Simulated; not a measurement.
Saddle point of CH8ClNSi, closed shell (CH₅ClSi ([CH3][SiH2][Cl]) + NH₃ → SiNH₄Cl ([NH2][SiH2][Cl]) + CH₄; bonds formed: Si1–N7, C2–H6; bonds broken: Si1–C2, H6–N7), PBE0-D4/def2-TZVP structure:

Si1  (-0.865, 0.286, -0.358)
C2  (0.516, -1.138, 0.613)
H3  (-0.936, 0.213, -1.834)
H4  (-1.597, 1.199, 0.549)
Cl5  (-2.330, -1.296, -0.110)
H6  (0.818, 0.045, 0.210)
N7  (0.687, 1.351, -0.368)
H8  (-0.071, -1.295, 1.516)
H9  (1.578, -1.133, 0.906)
H10  (0.374, -1.956, -0.089)
H11  (1.119, 1.554, -1.258)
H12  (0.707, 2.171, 0.223)
(Å)

Energies are electronic, without zero-point energy. Barriers and step energies count from the start structure reached by relaxing down the imaginary mode; all methods use the PBE0-D4 structures, on which another method's saddle can fall below an end. Program: an electronic-structure code. Basis: def2-TZVPP, with def2-QZVPP for the basis limit. Cores are frozen in the correlated methods. B3LYP uses VWN-RPA correlation. Extrapolation: Hartree–Fock as exp(−7.88 √X), correlation as X^−2.97.

```csv
method,barrier (kcal/mol),step energy (kcal/mol)
SPW92,43.26,-8.21
PBE-D4,50.72,-10.17
BLYP-D4,55.54,-12.20
r2SCAN-D4,53.68,-11.74
B97M-V,58.26,-11.90
PBE0-D4,54.46,-10.59
B3LYP-D4,?,-12.52
r2SCAN0-D4,56.18,-11.72
BHLYP-D4,62.84,-13.07
CAM-B3LYP-D4,?,-12.95
wB97X-V,58.69,-11.64
wB97M-V,?,-11.04
B2PLYP,59.25,-13.22
PBE-QIDH,57.23,-11.39
RPA on PBE,59.62,-11.86
HF,74.85,-16.62
MP2,57.49,-11.98
CCSD,62.23,-12.31
CCSD(T),59.69,-11.72
```

(1) Fill in the withheld barriers. (To be estimated.)

No T1 diagnostic of these runs exceeds 0.010.

Results:

(1) Computed: wB97M-V 57.84; B3LYP-D4 58.15; CAM-B3LYP-D4 58.92 kcal/mol. Each is the energy of the saddle less that of the start structure, by the same method.

For comparison, the barrier by CCSD(T) at an estimated basis limit (MP2 extrapolated from triple and quadruple zeta, plus CCSD(T) − MP2 in triple zeta) is 58.53 kcal/mol.

Labels in which every atom is bracketed show which atoms are joined, not bond orders.

For scale, one of the runs: CCSD(T)/def2-TZVPP, 258 basis functions, launched by `dft run in.yaml --threads 4 --pin off --events-out ev --progress --plain --max-ram 9574MiB`. Hardware: 4 CPU threads of an Arm Neoverse V2, shared host. Wall time 110 s; peak host memory 5.7 GiB.
